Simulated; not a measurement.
Family diradical nanographenes, in singlet or triplet states. Isolated molecules, 0 K electronic values unless said otherwise. Each species was relaxed from one start; no search for lower structures was made at this level. Strings in code marks are SMILES.

Quantity: triplet minus broken-symmetry singlet energy (relaxed triplet; unrestricted singlet at the geometry of the restricted one, not spin-projected), in kcal/mol.

Species formed or compared: [3]rhombene `c1cc2cc3ccc4cc5cccc6cc7ccc8cc(c1)c2c1c3c4c(c56)c7c81` (neutral, multiplicity 3), with this geometry (Å):

```xyz
44

C     -4.9381    -2.8526    -0.0038
C     -4.9492    -1.4529    -0.0033
C     -3.7240    -0.7087    -0.0022
C     -3.7003     0.7023    -0.0014
C     -2.4841     1.4313    -0.0002
C     -2.4517     2.8650     0.0008
C     -1.2571     3.5551     0.0019
C      0.0011     2.8670     0.0020
C      1.2402     3.5563     0.0030
C      2.4743     2.8719     0.0028
C      3.7311     3.5615     0.0036
C      4.9381     2.8526     0.0033
C      4.9492     1.4529     0.0022
C      3.7240     0.7086     0.0015
C      3.7003    -0.7023     0.0006
C      2.4842    -1.4313     0.0000
C      2.4517    -2.8650    -0.0006
C      1.2571    -3.5551    -0.0012
C     -0.0011    -2.8670    -0.0013
C     -1.2402    -3.5563    -0.0021
C     -2.4743    -2.8720    -0.0024
C     -3.7311    -3.5615    -0.0034
C     -2.4761    -1.4304    -0.0018
C     -1.2423    -0.7177    -0.0008
C     -1.2405     0.7159     0.0000
C     -0.0004     1.4322     0.0010
C      1.2423     0.7176     0.0010
C      2.4761     1.4304     0.0018
C      1.2405    -0.7159     0.0001
C      0.0004    -1.4322    -0.0006
H     -5.8911    -3.4032    -0.0047
H     -5.9022    -0.9025    -0.0036
H     -4.6532     1.2546    -0.0017
H     -3.4077     3.4112     0.0007
H     -1.2526     4.6562     0.0027
H      1.2378     4.6577     0.0038
H      3.7304     4.6620     0.0045
H      5.8911     3.4032     0.0038
H      5.9022     0.9025     0.0019
H      4.6532    -1.2546     0.0004
H      3.4077    -3.4112    -0.0006
H      1.2526    -4.6562    -0.0016
H     -1.2378    -4.6577    -0.0026
H     -3.7304    -4.6620    -0.0037
```

Question: Give the triplet minus broken-symmetry singlet energy (relaxed triplet; unrestricted singlet at the geometry of the restricted one, not spin-projected) at the level CAM-B3LYP-D3(BJ)/def2-SVP // PBE-D3(BJ)/def2-SVP.

Answer: 18.7 kcal/mol.
